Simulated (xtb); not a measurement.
H$_{2}$AlO$_{2}$ (SMILES [OH][Al+][OH]), charge +1, singlet, geometry from GFN2-xTB (such geometries of metal compounds can be far from the true shape), atoms displaced at random by about 0.06 Å a coordinate; GFN2-xTB (xtb).

This input is right and runs as meant.

Input for xtb:
```
$ xtb mol.xyz --gfn 2 --chrg 1 --uhf 0 --ohess --json

# file mol.xyz
5

Al    -0.01904814     0.03729800     0.02870539
O      1.29678164     0.09903821    -0.97585011
H      1.81419589     0.56547051    -1.52613120
O     -1.31544048    -0.34065510     0.87488071
H     -1.79013010    -0.04788555     1.69151250
```

It converges to -9.85197 Eh.

Edit:
```diff
-$ xtb mol.xyz --gfn 2 --chrg 1 --uhf 0 --ohess --json
+$ xtb mol.xyz --gfn 2 --chrg 1 --uhf 0 --ohess --charge=0 --json
```

**Question.** What happens when this is run?

**Answer.** An option is misspelt. The program ignores the option; the run is otherwise unchanged.

Edit:
```diff
-$ xtb mol.xyz --gfn 2 --chrg 1 --uhf 0 --ohess --json
+$ xtb mol.xyz --gfn 2 --chrg 1 --uhf 0 --hess --json
```

**Question.** What happens when this is run?

**Answer.** --hess was run on a geometry that wasn't optimised. The run ends without an error, but with the wrong result: -9.84303 Eh against -9.85197 Eh for the correct input (5.61 kcal/mol). Signs: gap 3.64 eV in place of 3.62 eV; gradient norm 0.151 Eh/bohr in place of 0.001 Eh/bohr.

Edit:
```diff
-$ xtb mol.xyz --gfn 2 --chrg 1 --uhf 0 --ohess --json
+$ xtb mol.xyz --gfn 3 --chrg 1 --uhf 0 --ohess --json
```

**Question.** What happens when this is run?

**Answer.** --gfn 3 names no method. The program accepts it and gives the same energy as the correct input, -9.85197 Eh, so here the slip does no harm.
